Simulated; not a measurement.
A set of 12 reactions (substitution), with CCSD(T)/CBS values in kJ/mol:

```csv
reaction,ΔE
`CC1CC1` + `[OH][Sn]([OH])([F])[F]` → `C[O][Sn]([OH])([F])[F]` + `C1CC1`,68.4
`C[Si]F` + `CB(F)[SeH]` → `C[Se]B(C)F` + `F[SiH]`,62.2
`C=C[O][SnH3]` + `N=C[SeH]` → `C=C/N=C\[SeH]` + `[OH][SnH3]`,-22.3
`CCNCF` + `[CH3][GeH2][SH]` → `C[S][GeH2][CH3]` + `CNCF`,17.2
`C=CSCC` + `BO` → `BOCC` + `C=CS`,42.8
`FCO[SiH2][SeH]` + `NBO` → `NBOCF` + `O[SiH2][SeH]`,2.3
`C[CH2][Al]([OH])[Cl]` + `C[O][GeH]([OH])[O]C` → `CC[O][GeH]([O]C)[O]C` + `[OH][AlH][Cl]`,77.7
`C=C[CH2][GaH][Cl]` + `BN` → `BNC=C` + `[CH3][GaH][Cl]`,4.5
`[AlH2][O]C[SiH3]` + H₂S → `[AlH2][O]CS` + SiH₄,1.7
`CC(C)(C)C(=O)O` + CH₃SH → `CSC(=O)O` + `CC(C)C`,8.5
`CCCOCF` + `[OH][InH2]` → `CC[O][InH2]` + `COCF`,60.0
`CC(=S)C(C)F` + H–F → `CC(F)F` + `CC=S`,31.2
```

Isolated molecules relaxed with PBE0-D4/def2-TZVP; ΔE leaves out vibrations. CBS: MP2 limit from def2 TZ/QZ plus the TZ coupled-cluster correction, frozen cores. This one scheme is used for every species. DFT in def2-TZVPP. B3LYP here is the variant with VWN-RPA as its local correlation; programs differ in this. def2 core potentials past Kr. For Ga, Ge, In, Se, Sn outer-core shells are correlated without core-valence functions, which leaves a few kJ/mol of doubt a bond. Scalar relativity is left out up to krypton. One conformer a species, not always the lowest. Close contacts that the SMILES don't draw, and that count in the energies: S···Al 2.54 Å in `[AlH2][O]CS`.

**Question.** Give the mean, mean absolute and largest difference (level minus CCSD(T)/CBS, kJ/mol) for: PBE-D4, r2SCAN-D4, ωB97X-V, ωB97M-V, r2SCAN, B3LYP, HF/def2-TZVPP, MP2/def2-TZVPP, SCS-MP2/def2-TZVPP, CCSD(T)/def2-TZVPP, HF/def2-QZVPP, MP2/def2-QZVPP, HF/CBS(def2), CCSD/CBS(def2). (An estimate is asked.)

**Answer.** The calculation gave: 
```
             level  mean  mean absolute  largest
            PBE-D4  -4.7            5.2    -19.5
         r2SCAN-D4  -3.8            5.3    -14.6
           ωB97X-V  -3.0            4.6    -15.2
           ωB97M-V  -1.1            2.9    -12.2
            r2SCAN  -4.3            6.1    -16.4
             B3LYP  -6.9            9.1    -28.7
     HF/def2-TZVPP  -6.9           12.0    -39.3
    MP2/def2-TZVPP   1.4            3.1      6.8
SCS-MP2/def2-TZVPP  -1.6            1.7     -6.0
CCSD(T)/def2-TZVPP  -1.0            2.4     -6.2
     HF/def2-QZVPP  -6.9           12.3    -39.3
    MP2/def2-QZVPP   2.0            4.0      9.4
      HF/CBS(def2)  -6.9           12.3    -39.3
    CCSD/CBS(def2)   0.0            1.9      4.9
```

The largest T1 diagnostic in the set is 0.017, for `[OH][InH2]` (customary mark 0.02).

CCSD(T)/CBS is a level of theory with its own doubt, and the functionals carry their triple-zeta basis error, so these figures describe this set and don't rank the functionals.

Wall-clock times of runs on species here (2 to 20 atoms): PBE0-D4/def2-TZVPP single point (48 runs), 0.15 to 13 s each on 2 to 6 threads, plus one NVIDIA H100 GPU for 6 of the runs; wB97X-V/def2-TZVPP single point (48 runs), 0.4 to 15 s each on 2 to 6 threads, plus one NVIDIA H100 GPU for 6 of the runs; CCSD(T)/def2-QZVPP single point (14 runs), 0.75 s to 5.6 min each on 2 to 4 threads, plus one NVIDIA H100 GPU for 3 of the runs; PBE0-D4/def2-TZVP vibrational analysis (38 runs), 1.2 s to 5.4 min each on 2 to 4 threads, plus one NVIDIA H100 GPU for one of the runs. They ran on various AMD EPYC, Arm Neoverse and Intel Xeon processors (where recorded). Some hosts and some GPUs were shared, so the times are rough. The program was a development build.
